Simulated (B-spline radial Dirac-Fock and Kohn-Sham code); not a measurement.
# The M5-N45N45 Auger spectrum of Lr

System: neutral lawrencium in the configuration [Rn] 5f14 7s2 7p1.

Model: Dirac-Fock (average of configuration) total-energy differences with a finite nucleus, the Breit interaction including its frequency dependence, and self-energy and vacuum-polarisation corrections. Program: an atomic code on a B-spline grid. The two-hole levels come from diagonalising the Coulomb interaction among the jj configurations; intensities are independent-particle Coulomb rates. Kinetic energies are from the vacuum level. The model has no electron correlation. Open outer shells are spectators and are not coupled to the holes.

```csv
kinetic energy (eV),J,leading jj holes (weight),leading LS term (weight)
2431.2,0,N4N4 (1.00),³P0 (0.54)
2445.1,2,N4N4 (1.00),³F2 (0.63)
2517.4,4,N4N5 (1.00),¹G4 (0.84)
2518.3,1,N4N5 (1.00),³P1 (1.00)
2520.6,2,N4N5 (1.00),³P2 (0.51)
2526.2,3,N4N5 (1.00),³F3 (1.00)
2586.1,0,N5N5 (1.00),¹S0 (0.54)
2597.9,2,N5N5 (1.00),¹D2 (0.48)
2602.8,4,N5N5 (1.00),³F4 (0.84)
```

The intensity is shared as follows: 2602.8 eV 26.7 %, 2517.4 eV 21.4 %, 2597.9 eV 18.8 %, 2526.2 eV 10.4 %, 2520.6 eV 10.0 %, 2518.3 eV 6.4 %, 2586.1 eV 5.6 %, 2445.1 eV 0.5 %, 2431.2 eV 0.2 %.

The strongest line, by its leading LS label ³F4, lies at 2602.8 eV. The mean weight of the leading component is 1.00 in jj and 0.71 in LS coupling, so jj labels describe these levels better.

Values without a named source are computed, but for edge energies of neutral atoms, which are taken from tables.
